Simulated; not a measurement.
Calculated with an electronic-structure code (gas phase, PBE0-D4/def2-TZVP geometries, no zero-point term in ΔE). CBS: MP2 limit from def2 TZ/QZ plus the TZ coupled-cluster correction, frozen cores. This one scheme is used for every species. Functionals use def2-TZVPP. B3LYP here is the variant with VWN-RPA as its local correlation; programs differ in this. One conformer a species, not always the lowest.

`C=C(F)C[SiH3]` + `O[Si]O[SiH3]` → `[SiH3]O[Si]O[SiH3]` + `C=C(C)F`  (ligand exchange at the Si–C bond)

```
             level  ΔE (kcal/mol)
            PBE-D4          -21.0
          B3LYP-D4          -25.1
            B2PLYP          -25.5
               PBE          -21.3
SCS-MP2/def2-TZVPP          -25.6
     HF/def2-QZVPP          -30.9
     MP2/CBS(def2)          -24.5
    CCSD/CBS(def2)          -25.3
```

What does CCSD(T)/CBS give? (Estimate.)

The calculation gave: -24.5 kcal/mol. The listed levels differ from it by 3.5, -0.6, -1.0, 3.2, -1.1, -6.4, 0.0, -0.8 kcal/mol.

Largest T1 diagnostic among the species: 0.014.

In def2-TZVPP, CCSD(T) changes the Hartree–Fock value by +5.9 kcal/mol (the triples alone add +0.8 kcal/mol) and MP2 changes it by +5.9 kcal/mol. From PBE to PBE0 (25 % exact exchange), in def2-TZVPP and without D4, ΔE moves by −1.3 kcal/mol.

CCSD(T)/CBS has its own doubt, a few kJ/mol and more with outer-core shells, so smaller differences from it don't rank the levels.

Wall-clock times of runs on species here (8 to 12 atoms): PBE-D4/def2-TZVPP single point (4 runs), 1.3 to 3.1 s each; PBE0-D4/def2-TZVP vibrational analysis (3 runs), 53 s to 2.5 min each. They ran on 2 to 4 threads of various AMD EPYC, Arm Neoverse and Intel Xeon processors. The hosts were shared, so the times are rough. The program was a development build.
